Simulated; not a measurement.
Consider the cleavage of the Al–Si bond: `N[SiH2][AlH][SiH2]S` + NH₃ → `[NH2][AlH][SiH2]S` + `N[SiH3]`.

Gas-phase electronic energies from the program, PBE0-D4/def2-TZVP geometries. CCSD(T)/CBS adds triple-zeta CCSD(T) − MP2 to the extrapolated MP2 energy (def2 sets, frozen cores). This one scheme is used for every species. Functionals use def2-TZVPP. One conformer a species, not always the lowest. Close contacts that the SMILES don't draw, and that count in the energies: S···Al 2.50 Å in `N[SiH2][AlH][SiH2]S`.

`N[SiH2][AlH][SiH2]S`:

Z-matrix (Å, degrees):
```
Si
Al 1 2.446
N 1 1.729 2 112.4
H 1 1.492 2 112.9 3 -121.2
H 1 1.508 2 105.9 3 125.4
S 2 2.504 1 103.5 3 -99.2
Si 2 2.401 1 112.6 3 -157.0
H 2 1.586 1 131.5 3 28.0
H 3 1.006 1 119.8 2 38.8
H 3 1.008 1 120.1 2 -177.5
H 6 1.345 2 92.3 1 -14.6
H 7 1.489 2 124.9 1 178.0
H 7 1.488 2 127.2 1 2.3
```

NH₃:

```xyz
4

N     0.223    0.010    0.172
H    -0.456   -0.676    0.477
H    -0.256    0.901    0.124
H     0.489   -0.235   -0.773
```

`[NH2][AlH][SiH2]S`:

```xyz
10

N     0.694    0.102   -2.217
Al   -0.040    0.710   -0.731
Si   -0.550   -0.838    1.095
S     0.314   -0.010    2.895
H     0.909   -0.864   -2.401
H     0.975    0.675   -2.997
H    -0.286    2.273   -0.602
H    -2.001   -1.126    1.298
H     0.129   -2.158    0.969
H    -0.143    1.236    2.691
```

`N[SiH3]`:

Cartesian coordinates in Å:
```
N -0.369 0.842 -0.541
Si 0.309 -0.451 0.369
H -1.238 1.258 -0.245
H -0.306 0.830 -1.546
H 0.321 -0.045 1.798
H -0.410 -1.758 0.284
H 1.694 -0.676 -0.120
```

| species | PBE-D4 energy (Eh) |
| --- | --- |
| `N[SiH2][AlH][SiH2]S` | -1278.60459 |
| NH₃ | -56.51101 |
| `[NH2][AlH][SiH2]S` | -988.06287 |
| `N[SiH3]` | -347.07433 |

(1) Work out ΔE.

Largest T1 diagnostic among the species: 0.013.

Results:

(1) ΔE = (-988.06287) + (-347.07433) − (-1278.60459) − (-56.51101) = -0.02160 Eh = -13.6 kcal/mol. CCSD(T)/CBS gives -20.2 kcal/mol.

Leaving LDA and LC-ωPBE aside and taking each functional with its dispersion term where it has one, the values, not all of them listed here, spread over 9.5 kcal/mol, from CAM-B3LYP-D4 to PBE-D4. LDA lies +2.0 kcal/mol from PBE without D4. From BLYP to BHLYP (50 % exact exchange), in def2-TZVPP and without D4, ΔE moves by −2.6 kcal/mol. At CCSD(T), def2-SVP lies −1.0 kcal/mol from the extrapolated value and def2-TZVPP −0.0 kcal/mol.

Wall times of runs on species here (4 to 13 atoms): PBE0-D4/def2-TZVPP single point (4 runs), 0.46 to 3.9 s each; CCSD(T)/def2-SVP single point (4 runs), 0.3 to 4.7 s each; B3LYP-D4/def2-TZVPP single point (4 runs), 0.83 to 5.5 s each; CAM-B3LYP-D4/def2-TZVPP single point (4 runs), 0.56 to 5.5 s each; PBE0-D4/def2-TZVP relaxation (4 runs), 2.4 to 81 s each; PBE0-D4/def2-TZVP vibrational analysis (4 runs), 7.5 s to 3.9 min each. They ran on 2 to 4 threads of various AMD EPYC, Arm Neoverse and Intel Xeon processors (where recorded). Some hosts were shared with other jobs. The program was a development build.
